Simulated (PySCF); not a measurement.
Spectrum to structure. Method used: TDDFT CAM-B3LYP/def2-SVPD, vertical, gas phase, core orbitals frozen in the response in PySCF. Geometries: PBE0-D3(BJ)/def2-SVP, one conformer each. Relativistic effects are left out although some hold elements past zinc.

| state | E (eV) | f |
| --- | --- | --- |
| S1 | 5.79 | 0.011 |
| S2 | 5.97 | 0.028 |
| S3 | 6.11 | 0.044 |
| S4 | 6.49 | 0.081 |
| S5 | 6.68 | 0.0041 |
| S6 | 7.14 | 0.020 |
| S7 | 7.20 | 0.022 |
| S8 | 7.31 | 0.0055 |
| S9 | 7.38 | 0.020 |
| S10 | 7.60 | 0.021 |

**Question.** Which candidate is it?
A. `[CH3][GeH]([CH3])[CH3]`
B. `C#[N+][S-]`
C. `C[NH][GeH2][SH]`

**Answer.** C. Its S1 lies at 5.79 eV; the nearest of the others has S1 at 3.96 eV. S1 is HOMO→LUMO (61%), HOMO-1→LUMO (10%). Löwdin shares by element: HOMO nitrogen 50%, sulfur 24%, carbon 9%, germanium 5%; LUMO sulfur 32%, germanium 27%, hydrogen 19% or more (atoms not listed hold the other 22%). At the same level the other candidates give, for their lowest levels:
- `C#[N+][S-]`: 3.96 eV (f 0.000); 4.18 eV (f 0.000 summed over 2 states); 5.94 eV (f 0.002 summed over 2 states); 6.26 eV (f 0.035 summed over 2 states); 6.33 eV (f 0.712); T1 3.36 eV; HOMO -7.95, LUMO 0.11 eV
- `[CH3][GeH]([CH3])[CH3]`: 7.91 eV (f 0.144 summed over 2 states); 8.27 eV (f 0.006); 8.61 eV (f 0.085); 8.64 eV (f 0.000); 8.70 eV (f 0.030 summed over 2 states); T1 7.70 eV; HOMO -9.67, LUMO 1.16 eV

Shape of the structure used: `[CH3:1][NH:2][GeH2:3][SH:4]`: C1–N2–Ge3–S4 56°, H–S4–Ge3–N2 70°.
Triplets come from the Tamm–Dancoff approximation.

Run times: 3 timed runs behind this (TDDFT CAM-B3LYP/def2-SVPD; inputs of 4 to 14 atoms) needed 4.8 to 83 s of wall time each, on one thread of Arm Neoverse V1 (where recorded). Some hosts were shared with other jobs, which can slow a run.
